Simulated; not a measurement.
The numbers below are computed, except where a source is named.
Species: the plutonium ion Pu8+. Configuration: [Hg] 5f3 6p3. Level of theory: Dirac Kohn-Sham, PBE, spin-unpolarised, spherical densities, finite nucleus; open shells fill j = l - 1/2 first; Fermi nuclear charge, rms radius 5.8948 fm (a radial shooting solver on a logarithmic mesh with Libxc functionals).

Spin-orbit splittings of the eigenvalues, e(l+1/2) - e(l-1/2), with zeta = 2 splitting/(2l+1) and mean radii in bohr:

2p: occ. 6; splitting (eV) 4261; zeta (eV) 2841; <r> j=l-1/2 0.04413; <r> j=l+1/2 0.05463
3p: occ. 6; splitting (eV) 987.3; zeta (eV) 658.2; <r> j=l-1/2 0.1336; <r> j=l+1/2 0.1525
3d: occ. 10; splitting (eV) 198.0; zeta (eV) 79.18; <r> j=l-1/2 0.1313; <r> j=l+1/2 0.1369
4p: occ. 6; splitting (eV) 260.3; zeta (eV) 173.5; <r> j=l-1/2 0.3069; <r> j=l+1/2 0.3439
4d: occ. 10; splitting (eV) 47.58; zeta (eV) 19.03; <r> j=l-1/2 0.3397; <r> j=l+1/2 0.3506
4f: occ. 14; splitting (eV) 12.64; zeta (eV) 3.612; <r> j=l-1/2 0.3376; <r> j=l+1/2 0.3430
5p: occ. 6; splitting (eV) 63.74; zeta (eV) 42.49; <r> j=l-1/2 0.6620; <r> j=l+1/2 0.7393
5d: occ. 10; splitting (eV) 9.691; zeta (eV) 3.876; <r> j=l-1/2 0.8163; <r> j=l+1/2 0.8420
5f: occ. 3; splitting (eV) 1.482; zeta (eV) 0.4235; <r> j=l-1/2 1.105; <r> j=l+1/2 1.122
6p: occ. 3; splitting (eV) 14.11; zeta (eV) 9.405; <r> j=l-1/2 1.422; <r> j=l+1/2 1.574

The run behind this needed 0.17 s of wall time on one thread of Arm Neoverse V2. The host was shared with other jobs, which can slow a run.
